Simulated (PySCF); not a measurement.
Compound: Ag(PMe3)Br, C3H9AgBrP (singlet state).
Bonds: Ag1–P2, Ag1–Br15, P2–C3, P2–C4, P2–C5. Hydrogens: H6, H7, H8 on C3; H9, H10, H11 on C4; H12, H13, H14 on C5.

Computed by this run: PySCF 2.14.0, PBE0-D3(BJ)/def2-SVP geometry optimisation, gas phase, def2 core potentials past Kr; density fitting, grid level 1; the optimiser is geomeTRIC in internal coordinates, started from a GFN2-xTB structure with every atom displaced at random (about 0.03 Å).

Step 0: E = -86565.1150 eV
```
atom  x, y, z in Å  |  force x, y, z in eV/Å
Ag1     0.0680   -0.0856   -2.7140   -0.155   0.112   0.962
P2     -0.0194   -0.0166   -0.2847    0.560   0.630  -0.372
C3      1.1976   -1.0414    0.5341    2.977   1.413   0.540
C4      0.3641    1.6183    0.5354   -7.583  -2.123   2.083
C5     -1.5382   -0.5933    0.5253    0.539   1.487   2.044
H6      1.1457   -0.9378    1.6355   -0.196  -0.157  -0.191
H7      2.2813   -0.7113    0.2618   -1.700  -0.265   0.249
H8      1.1790   -2.0579    0.2457   -0.374  -1.612  -0.370
H9      1.2232    2.0336    0.3008    4.866   2.161  -1.449
H10    -0.5241    2.3000    0.2707    1.344  -0.581   0.057
H11     0.2167    1.4837    1.6561    0.578   0.043  -1.017
H12    -2.3498    0.0533    0.2671   -0.894   0.716  -0.477
H13    -1.8225   -1.5717    0.2382   -0.120  -1.489  -0.428
H14    -1.4638   -0.5080    1.6607    0.139  -0.323  -1.142
Br15    0.0093   -0.0412   -5.0886    0.018  -0.013  -0.489
```

**Question.** Estimate the geometry and energy of step 1. (The exact step hangs on the optimiser's Hessian estimate; all steps are aligned on step 0, rigid shifts and turns removed.)

**Answer.** E = -86565.8206 eV, largest force 0.657 eV/Å
```
atom  x, y, z in Å  |  force x, y, z in eV/Å
Ag1     0.0598   -0.0620   -2.6357   -0.105   0.071   0.241
P2      0.0025   -0.0183   -0.2509    0.233   0.022  -0.252
C3      1.2621   -1.0670    0.5526    0.406  -0.038   0.127
C4      0.2817    1.6147    0.5333   -0.611  -0.196   0.143
C5     -1.5504   -0.5532    0.5374   -0.299   0.122   0.063
H6      1.2005   -0.9970    1.6501   -0.122  -0.087   0.012
H7      2.2686   -0.7242    0.2676   -0.042   0.100  -0.107
H8      1.1997   -2.1192    0.2359   -0.207   0.056   0.015
H9      1.2391    2.0536    0.2368    0.095   0.046  -0.002
H10    -0.5473    2.2782    0.2440    0.145   0.094  -0.210
H11     0.1987    1.5006    1.6251    0.300   0.021   0.064
H12    -2.3792    0.1102    0.2375    0.111  -0.080  -0.109
H13    -1.8009   -1.5774    0.2277    0.014  -0.007   0.020
H14    -1.4699   -0.4993    1.6340    0.067  -0.113   0.028
Br15    0.0023   -0.0159   -5.0514    0.016  -0.009  -0.035
```

The energy changes by -0.7056 eV. The first-order estimate −F·Δx gives -1.3823 eV and the mean of the old and new forces, exact on a quadratic surface, -0.7333 eV. The step makes an angle of 57° with the force vector and moves no atom by more than 0.083 Å.

What follows is the cost of the whole optimisation. The run took 7.3 min of wall time on an Intel Xeon Platinum 8259CL at 2.50 GHz with one thread, shared host with 96 logical CPUs at a one-minute load of 52, and the process peaked at 0.73 GiB of memory.
